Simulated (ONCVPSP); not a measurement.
Debugging a pseudopotential input (Ce, ONCVPSP 4.0.1)

Command:

```bash
oncvpsp.x < Ce.dat > Ce.out
```

Input:

```
# ATOM AND REFERENCE CONFIGURATION
# atsym  z   nc   nv     iexc    psfile
  Ce 58.00    9    5        4      cpi
#
#   n    l    f
    1    0    2.00
    2    0    2.00
    2    1    6.00
    3    0    2.00
    3    1    6.00
    3    2   10.00
    4    0    2.00
    4    1    6.00
    4    2   10.00
    4    3    1.00
    5    0    2.00
    5    1    6.00
    5    2    1.00
    6    0    2.00
#
# PSEUDOPOTENTIAL AND OPTIMIZATION
# lmax
    3
#
#   l,   rc,      ep,       ncon, nbas, qcut
    0    2.05    0.00    4    8    5.40
    1    2.15    0.00    4    7    5.50
    2    2.60    0.00    4    8    3.80
    3    1.40    0.00    4    8   13.80
#
# LOCAL POTENTIAL
# lloc, lpopt,  rc(5),   dvloc0
    3    5    1.40    0.00
#
# VANDERBILT-KLEINMAN-BYLANDER PROJECTORs
# l, nproj, debl
    0    2    1.50
    1    2    1.10
    2    2    3.80
    3    0    1.20
#
# MODEL CORE CHARGE
# icmod, fcfact, rcfact
    3    2.25    1.25
#
# LOG DERIVATIVE ANALYSIS
# epsh1, epsh2, depsh
   -3.00    5.00    0.02
#
# OUTPUT GRID
# rlmax, drl
    6.00    0.01
#
# TEST CONFIGURATIONS
# ncnf
    4
# nvcnf
#   n    l    f
    5
    4    3    1.00
    5    0    2.00
    5    1    6.00
    5    2    1.00
    6    0    1.00
#
    5
    4    3    1.00
    5    0    2.00
    5    1    6.00
    5    2    1.00
    6    0    0.00
#
    5
    4    3    1.00
    5    0    2.00
    5    1    6.00
    5    2    0.00
    6    0    0.00
#
    5
    4    3    0.00
    5    0    2.00
    5    1    6.00
    5    2    1.00
    6    0    2.00
#
```

This is an input that runs to its end, with one change: psfile typed as cpi. The unchanged file is no sound one. Note: ghosts flagged at negative energy: s at -441.6 eV, p at -131.5 eV; GHOST(+) flagged for d at 94.9 eV, s at 159.0 eV. A true bound ghost makes a file unfit for plane-wave use.

Question: How does the run end?

Answer: The program refuses the input: "test_data: psfile must == psp8 or upf or both".

```
ONCVPSP  (Optimized Norm-Conservinng Vanderbilt PSeudopotential)
scalar-relativistic version 4.0.1

test_data: psfile must == psp8 or upf or both
ERROR: test_data found   1 ERROR; stopping
```
